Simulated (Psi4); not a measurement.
H₂F₄Ga₂, singlet, at the geometry of the source list.

Input for Psi4:
```
memory 2 GB

molecule {
0 1
Ga    1.26510000    0.00000000    0.00000000
Ga   -1.26510000    0.00000000   -0.00000000
H    -0.00000000    1.33270000   -0.00000000
F     2.08290000   -0.00000000    1.52740000
F     2.08290000   -0.00000000   -1.52740000
H    -0.00000000   -1.33270000   -0.00000000
F    -2.08290000   -0.00000000    1.52740000
F    -2.08290000   -0.00000000   -1.52740000
}

set {
  basis def2-svp
}

energy('b3lyp')
print_variables()
```

Task: What does this run give for the nuclear repulsion energy, dipole moment, total energy, number of basis functions?

Result: 
The nuclear repulsion energy comes out as 816.5841 Eh, the dipole moment is 0.00 D and the total energy is -4249.710157 Ha. The number of basis functions comes out as 130.
